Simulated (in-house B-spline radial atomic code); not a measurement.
Checks on a self-consistent run for Fr³⁺, [Xe] 4f14 5d9 6s2 6p4 6g1. Method: Dirac-Hartree-Fock, average of configuration, Fermi nucleus of rms radius 5.6951 fm. Calculated with a radial B-spline atomic code at the basis-set limit.

```json
{"orbital": "1s1/2", "q": "2", "ε (Eh)": "-3744.13210", "<1/r>": "111.259", "<r²>": "0.000305666", "small-component weight": "0.11186"}
{"orbital": "2s1/2", "q": "2", "ε (Eh)": "-692.16215", "<1/r>": "27.8221", "<r²>": "0.00454204", "small-component weight": "0.026103"}
{"orbital": "2p1/2", "q": "2", "ε (Eh)": "-665.15334", "<1/r>": "27.7312", "<r²>": "0.00317338", "small-component weight": "0.026179"}
{"orbital": "2p3/2", "q": "4", "ε (Eh)": "-558.10445", "<1/r>": "21.3535", "<r²>": "0.00434262", "small-component weight": "0.022617"}
{"orbital": "3s1/2", "q": "2", "ε (Eh)": "-174.86315", "<1/r>": "10.1854", "<r²>": "0.0293157", "small-component weight": "0.0088972"}
{"orbital": "3p1/2", "q": "2", "ε (Eh)": "-162.67196", "<1/r>": "10.0812", "<r²>": "0.0265505", "small-component weight": "0.0088327"}
{"orbital": "3p3/2", "q": "4", "ε (Eh)": "-138.10143", "<1/r>": "8.41077", "<r²>": "0.0327258", "small-component weight": "0.0078055"}
{"orbital": "3d3/2", "q": "4", "ε (Eh)": "-118.58714", "<1/r>": "8.29254", "<r²>": "0.0248278", "small-component weight": "0.0076602"}
{"orbital": "3d5/2", "q": "6", "ε (Eh)": "-113.51023", "<1/r>": "7.93634", "<r²>": "0.026489", "small-component weight": "0.007391"}
{"orbital": "4s1/2", "q": "2", "ε (Eh)": "-45.14203", "<1/r>": "4.33456", "<r²>": "0.138105", "small-component weight": "0.0031235"}
{"orbital": "4p1/2", "q": "2", "ε (Eh)": "-39.71072", "<1/r>": "4.22288", "<r²>": "0.139118", "small-component weight": "0.0030245"}
{"orbital": "4p3/2", "q": "4", "ε (Eh)": "-33.41325", "<1/r>": "3.6691", "<r²>": "0.167018", "small-component weight": "0.0026597"}
{"orbital": "4d3/2", "q": "4", "ε (Eh)": "-24.63463", "<1/r>": "3.47348", "<r²>": "0.170181", "small-component weight": "0.0024421"}
{"orbital": "4d5/2", "q": "6", "ε (Eh)": "-23.45250", "<1/r>": "3.34955", "<r²>": "0.179587", "small-component weight": "0.0023433"}
{"orbital": "5s1/2", "q": "2", "ε (Eh)": "-10.80776", "<1/r>": "1.85191", "<r²>": "0.632901", "small-component weight": "0.00090263"}
{"orbital": "5p1/2", "q": "2", "ε (Eh)": "-8.70564", "<1/r>": "1.74022", "<r²>": "0.702807", "small-component weight": "0.00081878"}
{"orbital": "5p3/2", "q": "4", "ε (Eh)": "-7.34035", "<1/r>": "1.54394", "<r²>": "0.844025", "small-component weight": "0.00070287"}
{"orbital": "4f5/2", "q": "6", "ε (Eh)": "-11.92953", "<1/r>": "3.04666", "<r²>": "0.182107", "small-component weight": "0.0019845"}
{"orbital": "4f7/2", "q": "8", "ε (Eh)": "-11.64254", "<1/r>": "2.99998", "<r²>": "0.187134", "small-component weight": "0.001944"}
{"orbital": "5d3/2", "q": "3.6", "ε (Eh)": "-4.21220", "<1/r>": "1.32193", "<r²>": "1.12484", "small-component weight": "0.00053821"}
{"orbital": "5d5/2", "q": "5.4", "ε (Eh)": "-4.01441", "<1/r>": "1.2769", "<r²>": "1.19193", "small-component weight": "0.00050976"}
{"orbital": "6s1/2", "q": "2", "ε (Eh)": "-2.66314", "<1/r>": "0.779569", "<r²>": "3.14024", "small-component weight": "0.00021332"}
{"orbital": "6p1/2", "q": "1.3333", "ε (Eh)": "-2.05525", "<1/r>": "0.701506", "<r²>": "3.83021", "small-component weight": "0.00017795"}
{"orbital": "6p3/2", "q": "2.6667", "ε (Eh)": "-1.81142", "<1/r>": "0.630834", "<r²>": "4.58572", "small-component weight": "0.00014996"}
{"orbital": "6g7/2", "q": "0.44444", "ε (Eh)": "-0.22400", "<1/r>": "0.114296", "<r²>": "132.465", "small-component weight": "6.2771e-06"}
{"orbital": "6g9/2", "q": "0.55556", "ε (Eh)": "-0.22407", "<1/r>": "0.114392", "<r²>": "132.339", "small-component weight": "6.2883e-06"}
```

Electron-electron repulsion V_ee = 8658.7785 hartree.

**Question.** What total energy follows from the eigenvalues?

**Answer.** The eigenvalues count the repulsion twice, so E = Σqε - V_ee = -15643.879 - 8658.779 = -24302.658 hartree; the run printed -24302.658.

**Question.** Does the Dirac virial theorem hold?

**Answer.** For a point nucleus E = -2c²Σq·w, with w the small-component weight. Here Σq·w = 0.64666 and c = 137.0360, so the ratio E/(-2c²Σq·w) is 1.000648; the finite nucleus accounts for the departure from 1.

**Question.** What diamagnetic shielding (Lamb formula) and susceptibility (Langevin formula) do the radii give?

**Answer.** σ = (α²/3)Σq<1/r> = 711.371/(3·137.036²) = 12627 ppm, and χ = -0.79199×10⁻⁶·Σq<r²> = -141.5×10⁻⁶ cm³/mol with Σq<r²> = 178.65 bohr². Both are non-relativistic formulas without the paramagnetism of open shells; for so heavy an element the full relativistic shielding is larger by tens of per cent and can be twice as large.

The run behind this took 1.9 s on one thread (processor not recorded).
